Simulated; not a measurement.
## Nudged elastic band run: CH7BO2

Input file:

```yaml
crystal:
  periodic: [false, false, false]
  atoms:
    - { symbol: B, position_ang: [0.04226, -0.035943, 0.462767] }
    - { symbol: O, position_ang: [-0.842397, -0.965009, 1.05058] }
    - { symbol: H, position_ang: [-1.716465, -0.94875, 0.622765] }
    - { symbol: H, position_ang: [1.206393, -0.219136, 0.751803] }
    - { symbol: H, position_ang: [-0.226323, 0.441128, -0.619135] }
    - { symbol: O, position_ang: [-0.276631, 1.458378, 1.524439] }
    - { symbol: C, position_ang: [0.842815, 2.364521, 1.672977] }
    - { symbol: H, position_ang: [1.743265, 1.827481, 2.005019] }
    - { symbol: H, position_ang: [1.02348, 2.793614, 0.68122] }
    - { symbol: H, position_ang: [0.583623, 3.165283, 2.379199] }
    - { symbol: H, position_ang: [-0.440121, 1.001933, 2.376167] }
basis:
  gaussian: { orbitals: def2-mTZVP }
hamiltonian:
  xc: pbe
neb:
  order_check: false
  images: 7
  f_tol: 0.05
  max_iterations: 60
  final_atoms:
    - { symbol: B, position_ang: [0.23180786, 0.55636699, 0.26295462] }
    - { symbol: O, position_ang: [-1.08665505, -0.379279, 1.83899537] }
    - { symbol: H, position_ang: [-1.10431398, -1.29341119, 1.49520429] }
    - { symbol: H, position_ang: [1.16947011, -0.13566995, 0.5874984] }
    - { symbol: H, position_ang: [-0.52353369, 0.22836641, -0.6201497] }
    - { symbol: O, position_ang: [0.18234706, 1.87564014, 0.61990591] }
    - { symbol: C, position_ang: [1.07886364, 2.39690306, 1.60446355] }
    - { symbol: H, position_ang: [1.9306134, 1.71850738, 1.77407917] }
    - { symbol: H, position_ang: [1.45012059, 3.37267025, 1.25933493] }
    - { symbol: H, position_ang: [0.54167541, 2.53968016, 2.55499602] }
    - { symbol: H, position_ang: [-1.93049634, 0.00372576, 1.53051845] }
  initial_path:
    images:
      - { positions_ang: [[0.04226, -0.035943, 0.462767], [-0.842397, -0.965009, 1.05058], [-1.716465, -0.94875, 0.622765], [1.206393, -0.219136, 0.751803], [-0.226323, 0.441128, -0.619135], [-0.276631, 1.458378, 1.524439], [0.842815, 2.364521, 1.672977], [1.743265, 1.827481, 2.005019], [1.02348, 2.793614, 0.68122], [0.583623, 3.165283, 2.379199], [-0.440121, 1.001933, 2.376167]] }
      - { positions_ang: [[0.07327217, -0.04926778, 0.36391641], [-0.69335444, -0.70280953, 1.23032542], [-1.59628576, -0.73035111, 0.9406864], [1.22989339, -0.22583544, 0.49958693], [-0.34195399, 0.31846026, -0.65413294], [-0.13195617, 1.48433452, 1.26580541], [0.76773881, 2.28592805, 1.70512529], [1.45502964, 1.67007305, 2.13153211], [1.1440194, 2.74559241, 0.96617869], [0.36766147, 3.05724252, 2.30926526], [-0.33416553, 1.03013305, 2.14951202]] }
      - { positions_ang: [[0.10428435, -0.06259255, 0.26506582], [-0.54431187, -0.44061007, 1.41007085], [-1.47610653, -0.51195221, 1.25860779], [1.25339379, -0.23253489, 0.24737086], [-0.45758499, 0.19579251, -0.68913087], [0.01271866, 1.51029103, 1.00717182], [0.69266263, 2.20733511, 1.73727358], [1.16679429, 1.51266509, 2.25804523], [1.2645588, 2.69757083, 1.25113738], [0.15169994, 2.94920204, 2.23933151], [-0.22821007, 1.05833311, 1.92285703]] }
      - { positions_ang: [[0.13529652, -0.07591733, 0.16621523], [-0.39526931, -0.1784106, 1.58981627], [-1.35592729, -0.29355332, 1.57652919], [1.27689418, -0.23923433, -0.00484522], [-0.57321598, 0.07312477, -0.72412881], [0.15739349, 1.53624755, 0.74853823], [0.61758644, 2.12874216, 1.76942188], [0.87855893, 1.35525714, 2.38455834], [1.3850982, 2.64954924, 1.53609607], [-0.06426159, 2.84116156, 2.16939777], [-0.1222546, 1.08653316, 1.69620205]] }
      - { positions_ang: [[0.1663087, -0.08924211, 0.06736464], [-0.24622675, 0.08378886, 1.76956169], [-1.23574806, -0.07515443, 1.89445058], [1.30039458, -0.24593377, -0.25706129], [-0.68884697, -0.04954297, -0.75912674], [0.30206833, 1.56220407, 0.48990464], [0.54251026, 2.05014922, 1.80157017], [0.59032358, 1.19784919, 2.51107145], [1.50563759, 2.60152765, 1.82105476], [-0.28022312, 2.73312108, 2.09946402], [-0.01629913, 1.11473321, 1.46954707]] }
      - { positions_ang: [[0.18268349, 0.07216017, 0.11626214], [-0.45633382, -0.03197811, 1.78692011], [-1.20288954, -0.37971862, 1.79463901], [1.26766346, -0.21836782, -0.04592137], [-0.64751865, 0.01993437, -0.72438248], [0.27213801, 1.64056309, 0.52240496], [0.67659861, 2.13683768, 1.75229351], [0.92539603, 1.32801374, 2.32682338], [1.49175834, 2.7943133, 1.6806248], [-0.07474849, 2.68476085, 2.21334702], [-0.49484844, 0.83698135, 1.48478991]] }
      - { positions_ang: [[0.19905828, 0.23356244, 0.16515963], [-0.6664409, -0.14774507, 1.80427853], [-1.17003102, -0.68428281, 1.69482744], [1.23493234, -0.19080186, 0.16521855], [-0.60619033, 0.08941172, -0.68963822], [0.2422077, 1.7189221, 0.55490527], [0.81068695, 2.22352614, 1.70301686], [1.26046849, 1.45817828, 2.14257531], [1.47787909, 2.98709895, 1.54019484], [0.13072614, 2.63640062, 2.32723002], [-0.97339774, 0.55922949, 1.50003276]] }
      - { positions_ang: [[0.21543307, 0.39496471, 0.21405713], [-0.87654798, -0.26351204, 1.82163695], [-1.1371725, -0.988847, 1.59501586], [1.20220123, -0.16323591, 0.37635847], [-0.56486201, 0.15888907, -0.65489396], [0.21227738, 1.79728112, 0.58740559], [0.9447753, 2.3102146, 1.6537402], [1.59554094, 1.58834283, 1.95832724], [1.46399984, 3.1798846, 1.39976489], [0.33620077, 2.58804039, 2.44111302], [-1.45194704, 0.28147762, 1.5152756]] }
      - { positions_ang: [[0.23180786, 0.55636699, 0.26295462], [-1.08665505, -0.379279, 1.83899537], [-1.10431398, -1.29341119, 1.49520429], [1.16947011, -0.13566995, 0.5874984], [-0.52353369, 0.22836641, -0.6201497], [0.18234706, 1.87564014, 0.61990591], [1.07886364, 2.39690306, 1.60446355], [1.9306134, 1.71850738, 1.77407917], [1.45012059, 3.37267025, 1.25933493], [0.54167541, 2.53968016, 2.55499602], [-1.93049634, 0.00372576, 1.53051845]] }
```

Launched with:

```bash
$ dft run input.yaml --threads 2 --pin off --max-ram 3072MiB --backend cpu --events-out ev --progress --plain --runs-dir out
```

Output, in part (warnings, iteration lines, the closing report on the highest movable image, with atoms numbered from 0):

```
NEB end point (image 0): max|allowed force component| = 1.531e-2 eV/Å (the criterion of neb.relax_end_points is 1.000e-2)
NEB end point (image 8): max|allowed force component| = 4.794e-3 eV/Å (the criterion of neb.relax_end_points is 1.000e-2)
NEB iter   1: max|band force component| = 2.182e1 eV/Å  barrier→ = 6.4699 eV  barrier← = 6.4442 eV  Δτ_max = 0.2000 Å  (251 SCF iters)
NEB iter   2: max|band force component| = 3.325e0 eV/Å  barrier→ = 3.2959 eV  barrier← = 3.2702 eV  Δτ_max = 0.1969 Å  (259 SCF iters)
NEB iter   3: max|band force component| = 2.070e0 eV/Å  barrier→ = 2.2537 eV  barrier← = 2.2280 eV  Δτ_max = 0.1957 Å  (224 SCF iters)
NEB iter   4: max|band force component| = 1.428e0 eV/Å  barrier→ = 1.8285 eV  barrier← = 1.8028 eV  Δτ_max = 0.1951 Å  (216 SCF iters)
NEB iter   5: max|band force component| = 1.200e0 eV/Å  barrier→ = 1.2908 eV  barrier← = 1.2651 eV  Δτ_max = 0.2000 Å  (228 SCF iters)
NEB iter   6: max|band force component| = 1.491e0 eV/Å  barrier→ = 1.2026 eV  barrier← = 1.1769 eV  Δτ_max = 0.1004 Å  (222 SCF iters)
NEB iter   7: max|band force component| = 6.325e-1 eV/Å  barrier→ = 0.8609 eV  barrier← = 0.8352 eV  Δτ_max = 0.2000 Å  (218 SCF iters)
NEB iter   8: max|band force component| = 1.066e0 eV/Å  barrier→ = 0.6299 eV  barrier← = 0.6042 eV  Δτ_max = 0.1005 Å  (220 SCF iters)
NEB iter   9: max|band force component| = 1.026e0 eV/Å  barrier→ = 0.4896 eV  barrier← = 0.4639 eV  Δτ_max = 0.0994 Å  (217 SCF iters)
NEB iter  10: max|band force component| = 5.366e-1 eV/Å  barrier→ = 0.3485 eV  barrier← = 0.3228 eV  Δτ_max = 0.1010 Å  (220 SCF iters)
NEB iter  11: max|band force component| = 6.951e-1 eV/Å  barrier→ = 0.2849 eV  barrier← = 0.2592 eV  CI = image 4  Δτ_max = 0.1003 Å  (216 SCF iters)
NEB iter  12: max|band force component| = 7.818e-1 eV/Å  barrier→ = 0.4016 eV  barrier← = 0.3759 eV  CI = image 4  Δτ_max = 0.1009 Å  (219 SCF iters)
NEB iter  13: max|band force component| = 5.638e-1 eV/Å  barrier→ = 0.4696 eV  barrier← = 0.4439 eV  CI = image 4  Δτ_max = 0.2000 Å  (216 SCF iters)
NEB iter  14: max|band force component| = 1.144e0 eV/Å  barrier→ = 0.5871 eV  barrier← = 0.5614 eV  CI = image 4  Δτ_max = 0.0751 Å  (218 SCF iters)
NEB iter  15: max|band force component| = 1.371e0 eV/Å  barrier→ = 0.5493 eV  barrier← = 0.5236 eV  CI = image 4  Δτ_max = 0.0378 Å  (218 SCF iters)
NEB iter  16: max|band force component| = 7.456e-1 eV/Å  barrier→ = 0.5341 eV  barrier← = 0.5084 eV  CI = image 4  Δτ_max = 0.0515 Å  (221 SCF iters)
NEB iter  17: max|band force component| = 1.189e-1 eV/Å  barrier→ = 0.5274 eV  barrier← = 0.5017 eV  CI = image 4  Δτ_max = 0.0169 Å  (219 SCF iters)
NEB iter  18: max|band force component| = 3.684e-2 eV/Å  barrier→ = 0.5263 eV  barrier← = 0.5006 eV  CI = image 4  Δτ_max = 0.0000 Å  (571 SCF iters)
Total energy: -5916.32159022 eV, -217.4208082138 hartree
Atom 0 at     0.177091     0.204696     0.384506 Å, force    -0.024234    -0.018522    -0.002602 eV/Å
Atom 1 at    -0.760279    -0.522244     1.442663 Å, force     0.025444    -0.022525     0.003697 eV/Å
Atom 2 at    -1.588283    -0.822129     1.022003 Å, force     0.002634     0.020115    -0.013070 eV/Å
Atom 3 at     1.333612    -0.081050     0.578045 Å, force    -0.000955    -0.000647     0.005721 eV/Å
Atom 4 at    -0.267136     0.107994    -0.734562 Å, force    -0.000104    -0.001915     0.003433 eV/Å
Atom 5 at    -0.205247     1.574316     1.034525 Å, force     0.031060     0.010519     0.006783 eV/Å
Atom 6 at     0.821990     2.290374     1.745117 Å, force    -0.025644    -0.012163    -0.003313 eV/Å
Atom 7 at     1.334717     1.640149     2.472220 Å, force     0.006253     0.000936    -0.004442 eV/Å
Atom 8 at     1.559714     2.668445     1.024840 Å, force     0.001889     0.011832    -0.002014 eV/Å
Atom 9 at     0.355106     3.137723     2.265117 Å, force     0.000118    -0.004019     0.000731 eV/Å
Atom 10 at    -0.821386     0.685225     1.673326 Å, force    -0.016460     0.016389     0.005077 eV/Å
Dipole moment:    -0.214383     0.179135     0.270048 e Å
```

The forces met the threshold. A vibrational analysis at the climbing image gives one clearly imaginary mode, 1163i cm⁻¹: a first-order saddle point. The orbitals stay closed-shell, which can raise the energy where a bond breaks towards radicals; this wasn't checked here.

Final band (atoms are numbered from 1 in the order of the input):

```json
{"image": "0", "path coordinate (Å)": "0.00", "energy (kcal/mol)": "0.0", "B1–O2 (Å)": "1.41", "O6–H11 (Å)": "0.98", "O2–H11 (Å)": "2.41"}
{"image": "1", "path coordinate (Å)": "0.48", "energy (kcal/mol)": "0.1", "B1–O2 (Å)": "1.42", "O6–H11 (Å)": "0.98", "O2–H11 (Å)": "2.29"}
{"image": "2", "path coordinate (Å)": "0.96", "energy (kcal/mol)": "0.4", "B1–O2 (Å)": "1.42", "O6–H11 (Å)": "0.98", "O2–H11 (Å)": "2.19"}
{"image": "3", "path coordinate (Å)": "1.43", "energy (kcal/mol)": "2.8", "B1–O2 (Å)": "1.46", "O6–H11 (Å)": "1.00", "O2–H11 (Å)": "1.79"}
{"image": "4", "path coordinate (Å)": "1.91", "energy (kcal/mol)": "12.1", "B1–O2 (Å)": "1.59", "O6–H11 (Å)": "1.26", "O2–H11 (Å)": "1.23"}
{"image": "5", "path coordinate (Å)": "2.60", "energy (kcal/mol)": "2.5", "B1–O2 (Å)": "1.91", "O6–H11 (Å)": "2.02", "O2–H11 (Å)": "0.99"}
{"image": "6", "path coordinate (Å)": "3.29", "energy (kcal/mol)": "1.0", "B1–O2 (Å)": "2.20", "O6–H11 (Å)": "2.54", "O2–H11 (Å)": "0.98"}
{"image": "7", "path coordinate (Å)": "3.98", "energy (kcal/mol)": "0.8", "B1–O2 (Å)": "2.26", "O6–H11 (Å)": "2.74", "O2–H11 (Å)": "0.98"}
{"image": "8", "path coordinate (Å)": "4.67", "energy (kcal/mol)": "0.6", "B1–O2 (Å)": "2.26", "O6–H11 (Å)": "2.97", "O2–H11 (Å)": "0.98"}
```

The run took 3.7 min on 2 threads of AMD EPYC 7R43 64-Core Processor (Zen 3) (shared host), peak memory 0.2 GiB.
